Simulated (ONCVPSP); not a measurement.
**Transferability test, ONCV potential for Pd (Z = 46)**

- Element: palladium (Pd)
- Generator: ONCVPSP 4.0.1
- Type: optimised norm-conserving Vanderbilt (ONCV)
- Functional: PBEsol
- Relativity: scalar-relativistic
- Frozen core: [Ar] 3d10
- Valence charge: 18
- Reference configuration: 4s2 4p6 4d10
- Partial waves: 4s: rc 1.40 bohr, ncon 3, nbas 8, qcut 8.8 1/bohr, local; 4p: rc 1.50 bohr, ncon 4, nbas 8, qcut 9.3 1/bohr, 2 projectors, debl 3.1 Ha; 4d: rc 1.70 bohr, ncon 4, nbas 9, qcut 10.5 1/bohr, 1 projector
- Local potential: the s channel
- Core correction: none

Energies are relative to the spin-unpolarised reference configuration 4s2 4p6 4d10; without spin polarisation the order of configurations can differ from experiment. Not all tests gave a result: 1 of 4 tests not solved or not reliable.

```json
{"valence configuration": "4s2 4p6 4d9", "charge": "+1", "ΔE all-electron (eV)": "9.121", "error AE − PS (meV)": "+5.0"}
{"valence configuration": "4s2 4p6 4d8", "charge": "+2", "ΔE all-electron (eV)": "29.938", "error AE − PS (meV)": "+30"}
{"valence configuration": "4s2 4p6 4d9 5s1", "charge": "0", "ΔE all-electron (eV)": "1.511", "error AE − PS (meV)": "+697"}
```

Timing: the ONCVPSP run behind this took 2.7 s (wall time) on one thread (processor not recorded).
